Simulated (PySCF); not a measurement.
# Relativistic effects on the NMR shieldings of `[CH3][Pd]([Cl])(<-[P](F)(F)F)<-[P](F)(F)F`, CH$_{3}$ClF$_{6}$P$_{2}$Pd

Cartesian coordinates in Å; atom numbers follow the order of the lines, from 1:
```xyz
14

Pd   -0.442    0.016    0.019
C     1.586   -0.016   -0.340
H     2.011   -0.988   -0.059
H     2.120    0.771    0.211
H     1.721    0.144   -1.421
P    -0.397    2.241    0.020
F    -0.251    2.917    1.435
F    -1.638    3.034   -0.522
F     0.741    3.019   -0.745
Cl   -2.777   -0.118    0.371
P    -0.622   -2.208    0.215
F    -1.507   -2.962   -0.839
F    -1.231   -2.764    1.550
F     0.664   -3.128    0.148
```

Method: GIAO shieldings at PBE0/pcSseg-1 (x2c-TZVPall-2c with s functions decontracted on Pd), no solvent, finite nuclei, PBE0-D3(BJ)/def2-SVP geometry; PySCF 2.14 with density-fitted X2C routines.

Equivalent atoms are averaged.

Isotropic shieldings, SFX2C-1e:
```json
{"atoms": "Pd1", "σ (ppm)": "898"}
{"atoms": "F7/F8/F9/F12/F13/F14", "σ (ppm)": "205.1"}
{"atoms": "C2", "σ (ppm)": "179.9"}
{"atoms": "H3/H4/H5", "σ (ppm)": "30.69"}
```

Question: What does spin–orbit coupling add to each value?

Answer: 
| atoms | place against the nearest atom past Zn | spin change | σ, full (ppm) |
| --- | --- | --- | --- |
| Pd1 | itself | +690 | 1588 |
| F7/F8/F9/F12/F13/F14 | 2 bonds away | +3.3 | 208.4 |
| C2 | bonded | +12.8 | 192.7 |
| H3/H4/H5 | 2 bonds away | +0.04 | 30.72 |

Spin change: spin–orbit X2C less spin-free X2C; at a heavy nucleus it also holds the spin-dependent field terms, which shield all compounds of the element alike (a few ppm at F already). Among H and C the largest spin change is at C2 (bonded): shielded by 12.8 ppm, so its chemical shift falls against a spin-free estimate.

Question: How much does spin–orbit coupling lower the total energy, and what happens to the HOMO–LUMO gap?

Answer: With screened-nuclear spin–orbit coupling the energy falls by 13.0 eV, nearly all of it in the cores of the heavy atoms; the gap goes from 5.36 to 5.34 eV.

Time and hardware: of two timed runs behind this (inputs of 14 atoms), the shorter took 3.9 min of wall time and the longer 15 min, on one thread of Arm Neoverse V1. The hosts were shared with other jobs, which can slow a run.
